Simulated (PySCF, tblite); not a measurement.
**A complex of GeH3F and phosphine**

A gas-phase complex of GeH3F and phosphine; neutral, singlet. The structure comes from a short search (6 tight-binding starts) and was relaxed by PBE0-D3(BJ)/def2-TZVPD; another way of binding may lie lower. No frequency run checks that it is a minimum.

Parts: 1 = GeH3F ([F][GeH3]), atoms 1–5; 2 = phosphine (P), atoms 6–9.

Coordinates in Å:
```
Ge1    -0.171    0.017   -0.053
F2      1.446    0.361   -0.639
H3     -0.874    1.378   -0.012
H4      0.035   -0.609    1.330
H5     -0.765   -0.951   -1.081
P6     -3.274   -0.681    1.078
H7     -3.688   -2.027    1.244
H8     -3.741   -0.268    2.351
H9     -4.454   -0.289    0.398
```

```
    contact  kind (by geometry)  distance (Å)  angle (°)
F2–Ge1···P6         tetrel bond         3.375        179
```

Interaction energies are complex less parts, with the parts frozen as they stand in it; counterpoise-corrected, in kcal/mol (PySCF).

How strongly do the parts interact, level by level?


| level | interaction | superposition error removed |
| --- | --- | --- |
| wB97M-D3(BJ)/def2-TZVPD | -2.91 | -0.16 |
| PBE0-D3(BJ)/def2-TZVPD | -3.70 | -0.16 |

What holds them together? Decompose the wB97M-D3(BJ)/def2-TZVPD energy: frozen parts, their antisymmetrised product, then relaxation.

electrostatic -6.6, Pauli repulsion +7.7, orbital relaxation -3.0, dispersion correction -1.2 kcal/mol, which sum to the value before the counterpoise correction; the Pauli term holds the exchange-correlation of the frozen density too. Of the attraction, 61 % is electrostatic, 27 % is orbital relaxation, 11 % is dispersion correction.

The parts were also relaxed and run alone, at the levels used for the complex: shieldings by PBE0/pcSseg-2; core levels by delta-SCF with SCAN, pcX-2 on the ionised atom and pcseg-1 elsewhere, spin-free X2C (2p3/2 is the spin-free 2p value less a third of a first-order spin-orbit splitting).

Values alone: F2–Ge1 bond (Å): 1.743; shielding of Ge1 (ppm): 1370.0; shielding of P6 (ppm): 580.8; shielding of F2 (ppm): 450.1; F2 1s core level (eV): 691.45; P6 2p3/2 core level (eV): 137.07.

How do these values change when the complex forms?


```
                property   alone  in the complex  change
         F2–Ge1 bond (Å)   1.743           1.754  +0.011
  shielding of Ge1 (ppm)  1370.0          1418.9   +48.9
   shielding of P6 (ppm)   580.8           566.5   -14.3
   shielding of F2 (ppm)   450.1           408.0   -42.1
   F2 1s core level (eV)  691.45          690.68   -0.77
P6 2p3/2 core level (eV)  137.07          137.42   +0.35
```

Shieldings and excitations lack spin-orbit coupling, which matters at and next to atoms heavier than Zn.

Run times: 5 timed runs behind this (inputs of 9 atoms) took 9.1 to 34 s of wall time each (median 15 s), on one thread of Arm Neoverse V1. For example: PBE0/pcSseg-2 NMR shielding in PySCF, 30 s. The hosts were shared with other jobs.
